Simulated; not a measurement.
Starting geometry of a relaxation: CH5NSi2 (intended: SMILES [SiH3]C1=N[SiH2]1), torsions set: H5-Si1-C2-Si4 = 0 deg.

```xyz
9

Si    -1.3996     0.4418    -0.4338
C      0.3782     0.3435     0.0334
N      1.5925     1.0025     0.2206
Si     1.6529    -0.6386     0.5338
H     -2.0028    -0.8960    -0.3433
H     -1.5140     0.9410    -1.8121
H     -2.0948     1.3589     0.4814
H      2.0119    -1.5050    -0.5985
H      1.3757    -1.0480     1.9185
```
Charge 0, spin multiplicity 1.

Q: Describe the outcome of relaxing it with PBE/def2-TZVP, restricted.

A: After 10 energy evaluations the energy has fallen by 25.9 kcal/mol and the intended bonds are there. The end point (Cs): first-order saddle, 97i cm⁻¹. The set torsions now read 0°. The lowest imaginary mode moves mainly H6, H7, H5. The symmetry of the start probably held the run here.
Displaced along the imaginary mode, the structure relaxes by a further 0.91 kcal/mol and now the bonds are those of the previous point (now against before: another conformation, H–Si–C–Si torsions 59/85/180° against 0/85/120°). The end point (Cs): minimum. The set torsions now read 59°.

Final geometry:
Distances (Å): Si1–C2 1.883, Si1–H5 1.493, Si1–H6 1.493, Si1–H7 1.494, C2–N3 1.288, C2–Si4 1.820, N3–Si4 1.826, Si4–H8 1.484, Si4–H9 1.484; angles (°): C2–Si1–H5 107.2, C2–Si1–H6 107.2, C2–Si1–H7 111.6, H5–Si1–H6 109.2, H5–Si1–H7 110.8, H6–Si1–H7 110.8, Si1–C2–N3 135.0, Si1–C2–Si4 155.4, N3–C2–Si4 69.6, C2–N3–Si4 69.0, C2–Si4–N3 41.4, C2–Si4–H8 121.4, C2–Si4–H9 121.4, N3–Si4–H8 116.1, N3–Si4–H9 116.1, H8–Si4–H9 116.4.

Bonds are judged by distance (1.2 times the sum of covalent radii, 1.32 for bridging hydrogen, 1.5 where pieces are held stiffly; atoms across a flat four-ring of two O, N, S or halogen bridges, and doubly bridged s-block atoms, are not joined).
